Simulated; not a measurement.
H3NSn, singlet, geometry from GFN2-xTB (such geometries of metal compounds can be far from the true shape) (core potentials on Sn).

Here is a job for the program.
Input:
```yaml
crystal:
  periodic: [false, false, false]
  atoms:
    - {symbol: Sn, position_ang: [-0.11790455, 0.18000341, 0.24155214]}
    - {symbol: H, position_ang: [-0.57224253, 1.41725621, -1.02958924]}
    - {symbol: N, position_ang: [0.66661723, -1.07363022, -1.13922397]}
    - {symbol: H, position_ang: [0.71740150, -0.93047305, -2.13717151]}
    - {symbol: H, position_ang: [1.08374800, -1.97154218, -0.93627864]}
basis:
  gaussian:
    orbitals: def2-SV_P_.json
hamiltonian:
  xc: cam_b3lyp
```
The basis file holds def2-SV(P) in the JSON format of the Basis Set Exchange.

Problem. What does this run give for the number of basis functions, total energy?

Solution. 
* **number of basis functions**: 46
* **total energy**: -270.7433 Eh
